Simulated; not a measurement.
Start from `N=[C]([InH2])[GaH][F]` and change one atom or group to get `C[C](=N)[InH2]`.

PBE0-D4/def2-TZVP geometries, multiplicity 1. Each molecule was computed in one conformer, which needn't be the lowest. `N=[C]([InH2])[GaH][F]` holds a close contact that its SMILES doesn't draw: In···N 2.54 Å. `C[C](=N)[InH2]` holds a close contact that its SMILES doesn't draw: In···N 2.55 Å.

Elements past krypton have def2 core potentials. Scalar relativity is left out up to krypton.

```csv
property,`N=[C]([InH2])[GaH][F]`
"ideal-gas entropy at 298 K and 1 bar (rigid rotor, harmonic PBE0-D4/def2-TZVP) / J/(mol·K)",406
LUMO energy (B3LYP/def2-TZVPP) / eV,-2.52
size of the dipole moment (PBE/def2-TZVPP) / D,1.88
size of the dipole moment (ωB97M-V/def2-TZVPP) / D,2.36
LUMO energy (PBE0/def2-TZVPP) / eV,-2.24
HOMO energy (PBE0/def2-TZVPP) / eV,-6.29
```

Q: Give the same properties after the change, and the shifts. (Best estimate.)

A: The calculation gave: 
```tsv
property	`C[C](=N)[InH2]`	shift
ideal-gas entropy at 298 K and 1 bar (rigid rotor, harmonic PBE0-D4/def2-TZVP) / J/(mol·K)	347	-59
LUMO energy (B3LYP/def2-TZVPP) / eV	-1.38	1.14
size of the dipole moment (PBE/def2-TZVPP) / D	2.48	0.60
size of the dipole moment (ωB97M-V/def2-TZVPP) / D	2.41	0.05
LUMO energy (PBE0/def2-TZVPP) / eV	-1.11	1.13
HOMO energy (PBE0/def2-TZVPP) / eV	-6.64	-0.35
```

With PBE0 the HOMO falls by 0.35 eV and the LUMO rises by 1.13 eV, so the gap widens by about 1.48 eV. PBE moves the HOMO by -0.23 eV and ωB97M-V by -0.46 eV. The zero-point energy changes by 75.6 kJ/mol with +3 modes. Dipoles are sizes alone; their direction can turn. Modes under 60 cm⁻¹, often nearly free rotors, make the harmonic entropy too high.

Positive LUMOs are unbound, so they and the gaps depend on the basis.

B3LYP here is the variant with VWN-RPA as its local correlation; programs differ in this.

Wall times of runs on species here (9 to 10 atoms): PBE0-D4/def2-TZVPP single point (2 runs), 3.9 to 5.5 s each; B97M-V/def2-TZVPP single point (2 runs), 11 to 13 s each; wB97M-V/def2-TZVPP single point (2 runs), 16 to 17 s each; PBE0-D4/def2-TZVP relaxation (2 runs), 2.2 to 3.9 min each; PBE0-D4/def2-TZVP vibrational analysis (2 runs), 3.3 to 3.5 min each. They ran on 4 threads of Arm Neoverse N1 or Arm Neoverse V1. The hosts were shared, and the program was a development build.
